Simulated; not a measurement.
Consider the formal exchange of groups at the Si–C bond: `N[SiH](O)CBr` + `N[SiH](Cl)Cl` → `N[SiH](O)[Si](N)(Cl)Cl` + `CBr`.

Isolated molecules relaxed with PBE0-D4/def2-TZVP; ΔE leaves out vibrations. CCSD(T)/CBS is the MP2 limit (def2-TZVPP, def2-QZVPP) plus CCSD(T) − MP2 in def2-TZVPP, frozen cores. Functionals use def2-TZVPP. B3LYP here is the variant with VWN-RPA as its local correlation; programs differ in this. For Br outer-core shells are correlated without core-valence functions, which leaves a few kJ/mol of doubt a bond. Scalar relativity is left out up to krypton. Each species was taken in one conformer, which may not be the lowest.

Q: Is it downhill or uphill in electronic energy at CCSD(T)/CBS, and by how much? (Best estimate.)

A: the program gave: Uphill: ΔE = +0.08 eV.

Q: What do these levels give: ωB97X-V, B2PLYP, PBE, r2SCAN, PBE0, B3LYP, HF/def2-TZVPP, MP2/def2-TZVPP, CCSD/def2-TZVPP, CCSD(T)/def2-TZVPP, HF/def2-QZVPP, HF/CBS(def2)? (An estimate is asked.)

A: The calculation gave: ωB97X-V 0.02, B2PLYP 0.06, PBE -0.09, r2SCAN 0.02, PBE0 -0.02, B3LYP 0.03, HF/def2-TZVPP 0.17, MP2/def2-TZVPP 0.12, CCSD/def2-TZVPP 0.10, CCSD(T)/def2-TZVPP 0.08, HF/def2-QZVPP 0.17, HF/CBS(def2) 0.18 eV.

Largest T1 diagnostic among the species: 0.011.

From PBE to PBE0 (25 % exact exchange), in def2-TZVPP and without D4, ΔE moves by +0.07 eV. The D4 term adds −0.06 eV with B3LYP and −0.04 eV with PBE0; it sums over pairs of atoms, weighted by their polarisabilities, and B3LYP, whose exchange is more repulsive, gets the larger term. In def2-TZVPP, CCSD(T) changes the Hartree–Fock value by −0.09 eV (the triples alone add −0.02 eV) and MP2 changes it by −0.05 eV.

Wall times of runs on species here (5 to 13 atoms): PBE0-D4/def2-TZVPP single point (4 runs), 1.7 to 11 s each on 2 threads, plus one NVIDIA H100 GPU for one of the runs; PBE0-D4/def2-TZVP vibrational analysis (2 runs), 26 to 90 s each on 2 threads. The processor was AMD EPYC 7R13 (where recorded). Some hosts and some GPUs were shared with other jobs. The program was a development build.
